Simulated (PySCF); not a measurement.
C₄H₁₀GaN (SMILES CC#N.[CH3][GaH][CH3]), singlet, geometry from GFN2-xTB (such geometries of metal compounds can be far from the true shape), atoms displaced at random by about 0.03 Å a coordinate.

The PySCF input:
```python
from pyscf import gto, scf

mol = gto.Mole()
mol.atom = '''
    Ga   -0.68541506    0.65559036    0.22246449
    H    -1.76987763   -0.32023779    0.70556516
    C     0.36166801    1.68992531    1.60908257
    H     0.61293356    1.02458935    2.43727874
    H    -0.13571241    2.55333973    2.00828731
    H     1.27592285    2.01900113    1.23350732
    C    -0.84587593    1.32128846   -1.72459525
    H    -1.45791192    2.17128031   -1.75664119
    H    -1.19114621    0.55723827   -2.37610309
    H     0.17468961    1.68430949   -2.06137942
    C     1.67509437   -3.29340427   -0.36321643
    C     1.06283218   -1.99954190   -0.25809152
    N     0.65980905   -0.96236814   -0.12666478
    H     2.04971722   -3.62455495    0.54798645
    H     2.53405820   -3.15930312   -1.00696785
    H     1.01102397   -3.93071418   -0.83356134
'''
mol.basis = 'sto-3g'
mol.verbose = 4
mol.build()

mf = scf.RHF(mol)
mf.kernel()
g = mf.nuc_grad_method()
grad = g.kernel()
```

Problem. Estimate the total energy that HF/STO-3G, gradient in PySCF returns for this input.

Solution. -2110.043955 Ha

Problem. Predict the Mulliken (on the basis functions themselves) charges in atom order from HF/STO-3G, gradient.

Solution. Ga1 0.45, H2 -0.16, C3 -0.34, H4 0.03, H5 0.04, H6 0.04, C7 -0.32, H8 0.04, H9 0.03, H10 0.02, C11 -0.23, C12 0.21, N13 -0.20, H14 0.14, H15 0.13, H16 0.14

Problem. What dipole moment does HF/STO-3G, gradient give?

Solution. 7.17 D

Problem. What is the computed HOMO-LUMO gap (HF/STO-3G, gradient)?

Solution. 12.84 eV

Problem. What HOMO energy does HF/STO-3G, gradient give?

Solution. -5.30 eV

Problem. What nuclear repulsion energy does HF/STO-3G, gradient give?

Solution. 405.9406 Eh
